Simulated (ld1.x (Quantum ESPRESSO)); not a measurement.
## molybdenum: TM pseudisation with PBE, scalar-relativistic reference atom.

Input for ld1.x (Quantum ESPRESSO) 7.5:

```
&input
   title='Mo', zed=42., rel=1, dft='PBE', iswitch=3,
   config='[Kr] 4d5 4f-2 5s0 5p1',
   nld=4, rlderiv=3.20, eminld=-5.0, emaxld=5.0, deld=0.02
 /
 &inputp
   pseudotype=2, tm=.true., lloc=-2, rcloc=1.30,
   nlcc=.false.,
   file_pseudopw='Mo.UPF', file_wfcaegen='ae.wfc', file_wfcncgen='nc.wfc', file_beta='beta', file_chi='chi'
 /
4
5S  1  0   0.00   0.00  2.95  2.95  0.0
4P  2  1   6.00   0.00  1.75  1.75  0.0
4D  3  2   5.00   0.00  1.55  1.55  0.0
4F  4  3  -2.00   0.05  2.70  2.70  0.0
 &test
   configts(1)='4p6 4d5 5s0 5p1'
 /
```

Command:

```bash
ld1.x < Mo.in > Mo.out
```

The program printed (shortened: banner, matrices, multipoles, cross overlaps and the repeated all-electron block are left out):

```
Program LD1 v.7.5
     --------------------------- All-electron run ----------------------------

     Mo
     scalar relativistic calculation

     atomic number is 42.00
     dft =PBE   lsd =0 sic =0 latt =0  beta=0.20 tr2=1.0E-14
     Exchange-correlation= PBE
                           (   1   4   3   4   0   0   0)
     mesh =1229 r(mesh) = 100.71859 a.u. xmin = -7.00 dx = 0.01250
     1 Ry =  13.60569312 eV, c = 137.03599908

     n l     nl                  e(Ry)          e(Ha)          e(eV)
     1 0     1S 1( 2.00)     -1457.0402      -728.5201    -19824.0419
     2 0     2S 1( 2.00)      -205.8649      -102.9325     -2800.9351
     2 1     2P 1( 6.00)      -184.0461       -92.0230     -2504.0741
     3 0     3S 1( 2.00)       -35.1217       -17.5609      -477.8556
     3 1     3P 1( 6.00)       -27.9711       -13.9856      -380.5664
     4 0     4S 1( 2.00)        -4.8296        -2.4148       -65.7103
     4 1     4P 1( 6.00)        -2.9299        -1.4649       -39.8628
     3 2     3D 1(10.00)       -16.3385        -8.1693      -222.2971
     4 2     4D 1( 5.00)        -0.3698        -0.1849        -5.0311
     5 0     5S 1( 0.00)        -0.3663        -0.1832        -4.9840
     5 1     5P 1( 1.00)        -0.1282        -0.0641        -1.7437

     final scf error:  5.5E-15 reached in  28 iterations

     Etot =   -8097.013001 Ry,   -4048.506501 Ha, -110165.474110 eV

     Ekin =    8348.716882 Ry,    4174.358441 Ha,  113590.079864 eV
     Encl =  -19510.010054 Ry,   -9755.005027 Ha, -265447.209623 eV
     Eh   =    3311.119460 Ry,    1655.559730 Ha,   45050.075270 eV
     Exc  =    -246.839289 Ry,    -123.419645 Ha,   -3358.419620 eV

     normalization and overlap integrals

     s(1S/1S) =  1.000000  <r> =   0.0352  <r2> =    0.0017  r(max) =   0.0229
     s(2S/2S) =  1.000000  <r> =   0.1537  <r2> =    0.0279  r(max) =   0.1303
     s(2P/2P) =  1.000000  <r> =   0.1340  <r2> =    0.0219  r(max) =   0.1041
     s(3S/3S) =  1.000000  <r> =   0.4289  <r2> =    0.2107  r(max) =   0.3819
     s(3P/3P) =  1.000000  <r> =   0.4306  <r2> =    0.2158  r(max) =   0.3771
     s(4S/4S) =  1.000000  <r> =   1.1079  <r2> =    1.3923  r(max) =   0.9874
     s(4P/4P) =  1.000000  <r> =   1.2379  <r2> =    1.7593  r(max) =   1.0777
     s(3D/3D) =  1.000000  <r> =   0.4153  <r2> =    0.2074  r(max) =   0.3246
     s(4D/4D) =  1.000000  <r> =   1.9498  <r2> =    4.7667  r(max) =   1.3838
     s(5S/5S) =  1.000000  <r> =   3.5100  <r2> =   14.1774  r(max) =   2.8931
     s(5P/5P) =  1.000000  <r> =   5.0773  <r2> =   30.2836  r(max) =   4.0041

     ------------------------ End of All-electron run ------------------------

     --------------------- Generating NC pseudopotential ---------------------

      Generating local potential from pseudized AE potential:
      Matching radius rcloc =   1.3000
      Enforcing V''(0)=0 (lloc=-2)

      Local pseudo, rcloc= 1.300 Estimated cut-off energy=    18.51 Ry

      Wfc   5S  rcut= 2.966  Using Troullier-Martins method

      Wfc   4P  rcut= 1.755  Using Troullier-Martins method

      Wfc   4D  rcut= 1.549  Using Troullier-Martins method

      Wfc   4F  rcut= 2.684  Using Troullier-Martins method

     ------------------- End of pseudopotential generation -------------------

     Computing logarithmic derivative in   3.21748
     Computing logarithmic derivative in   3.21748
     Computing the partial wave expansion
     R is outside the sphere for l=    0 j= 0.00
     R is outside the sphere for l=    1 j= 0.00
     R is outside the sphere for l=    2 j= 0.00
     R is outside the sphere for l=    3 j= 0.00

     ---------------------- Testing the pseudopotential ----------------------

     Mo
     scalar relativistic calculation

     atomic number is 42.00   valence charge is 12.00
     dft =PBE   lsd =0 sic =0 latt =0  beta=0.20 tr2=1.0E-14
     mesh =1229 r(mesh) = 100.71859 xmin = -7.00 dx = 0.01250

     n l     nl             e AE (Ry)        e PS (Ry)    De AE-PS (Ry)
     2 1     4P   1( 6.00)       -2.92986       -2.92987        0.00001
     3 2     4D   1( 5.00)       -0.36978       -0.36977       -0.00001
     1 0     5S   1( 0.00)       -0.36632       -0.36632        0.00000
     3 1     5P   1( 1.00)       -0.12816       -0.12972        0.00157

     eps = 4.9E-15  iter = 12

     Etot =   -8097.013001 Ry,   -4048.506501 Ha, -110165.474110 eV
     Etotps =   -93.088948 Ry,     -46.544474 Ha,   -1266.539659 eV

     Ekin =      40.894542 Ry,      20.447271 Ha,     556.398587 eV
     Encl =    -203.820352 Ry,    -101.910176 Ha,   -2773.117168 eV
     Ehrt =      77.040888 Ry,      38.520444 Ha,    1048.194687 eV
     Ecxc =     -11.777045 Ry,      -5.888523 Ha,    -160.234865 eV
     Epseu=       4.573020 Ry,       2.286510 Ha,      62.219100 eV

     ---------------------- End of pseudopotential test ----------------------
```

Note: ghost state, extra bound levels that the all-electron valence spectrum of the same l lacks: s at -72.2 eV. A true bound ghost makes a file unfit for plane-wave use.

Generation and configuration tests took about 2.1 s on one core of a shared server CPU.
